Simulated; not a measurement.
Effect of the nuclear size on the hassium ion Hs+, [Rn] 5f14 6d5 7s2. Calculated with a radial shooting solver on a logarithmic mesh with Libxc functionals: Dirac Kohn-Sham, relativistic LDA (MacDonald-Vosko exchange, VWN5 correlation), spin-unpolarised, spherical densities, finite nucleus; open shells fill j = l - 1/2 first; Fermi nuclear charge, rms radius 5.97 fm. The rms radius is varied about that value; shifts are against it.

| rms radius (fm) | total energy shift (eV) | density at nucleus (e/bohr^3) | 1s1/2 shift (meV) | 2s1/2 shift (meV) | 6s1/2 shift (meV) | 6p1/2 shift (meV) | 7s1/2 shift (meV) | 6d5/2 shift (meV) | 7p1/2 (empty) shift (meV) |
|---|---|---|---|---|---|---|---|---|---|
| 5.3282 | -351 | 2.646e+07 | -127000 | -25700 | -112 | -8.58 | -11.9 | 5.54 | 1.10 |
| 5.3938 | -315 | 2.619e+07 | -114000 | -23000 | -100 | -7.71 | -10.7 | 4.97 | 0.990 |
| 5.9666 | 0 | 2.406e+07 | 0.000 | 0.000 | 0.000 | 0.000 | 0.000 | 0.000 | 0.000 |
| 6.3425 | 210 | 2.286e+07 | 75700 | 15300 | 66.6 | 5.17 | 7.09 | -3.31 | -0.655 |
| 6.6886 | 404 | 2.186e+07 | 146000 | 29500 | 129 | 10.00 | 13.7 | -6.38 | -1.26 |

Slopes of the eigenvalues against <r^2> in GHz/fm^2, as finite differences over the two radii next to the reference (eigenvalue slopes, not the field-shift constants of lines): 1s1/2 4120000, 2s1/2 833000, 6s1/2 3630, 6p1/2 280, 7s1/2 386, 6d5/2 -180, 7p1/2 (empty) -35.7.

Timing: 5 timed runs behind this needed 0.25 s of wall time each, on one thread of Intel Xeon Platinum 8375C. The hosts were shared with other jobs.
